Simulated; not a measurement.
The numbers below are computed, except where a source is named.
Species: Np37+. Configuration: [Kr] 4d10 4f10.

Level of theory: Dirac Kohn-Sham, exchange-only PBE, spin-unpolarised, spherical densities, finite nucleus; open shells fill j = l - 1/2 first; Fermi nuclear charge, rms radius 5.7436 fm (a radial shooting solver on a logarithmic mesh with Libxc functionals).

Energy parts (eV):
part                   energy
total              -765330.99
kinetic             945090.38
electron-nucleus  -1905429.69
Hartree             206756.71
exchange            -11748.39

Orbitals (lengths in bohr, moments of r in powers of bohr; <r^-3> diverges for s and p1/2; r(90%) holds 90 % of the orbital's charge):
orbital,occ.,eigenvalue (eV),<r^-3>,r(90%),<r>
1s1/2,2,-120069.2,-,0.0249,0.01344
2s1/2,2,-23585.75,-,0.0880,0.05560
2p1/2,2,-22825.36,-,0.0761,0.04492
2p3/2,4,-18783.13,36790,0.0899,0.05528
3s1/2,2,-6931.220,-,0.213,0.1445
3p1/2,2,-6581.214,-,0.205,0.1355
3p3/2,4,-5641.594,9234,0.230,0.1539
3d3/2,4,-5082.874,1646,0.206,0.1326
3d5/2,6,-4892.790,1259,0.213,0.1380
4s1/2,2,-2661.419,-,0.439,0.3074
4p1/2,2,-2501.897,-,0.439,0.3043
4p3/2,4,-2238.728,2646,0.484,0.3370
4d3/2,4,-1983.995,453.3,0.484,0.3291
4d5/2,6,-1933.704,339.6,0.496,0.3383
4f5/2,6,-1605.606,88.55,0.478,0.3159
4f7/2,4,-1591.361,83.12,0.484,0.3200
5s1/2,0,-1363.028,-,0.793,0.5704
5p1/2,0,-1291.538,-,0.808,0.5778
5p3/2,0,-1198.356,968.0,0.868,0.6227

The highest occupied level is 4f7/2 at -1591.4 eV. The electron density at the nucleus is 6.74e+06 e/bohr^3. For comparison, the ionisation energy in NIST's Atomic Spectra Database is 1590 eV (theoretical). In exact Kohn-Sham theory the highest level is minus the ionisation energy; the functional's error, spin-orbit coupling or QED terms that a run lacks, the filling of open shells and the uncertainty of a tabulated value can all part the two. The density falls to 0.001 e/bohr^3 at r = 1.03 bohr.

Beside tabulated values, note that spin-unpolarised runs miss the spin-polarisation part of the exchange energy of open shells.

The calculation behind this took 0.11 s of wall time on one thread (processor not recorded).
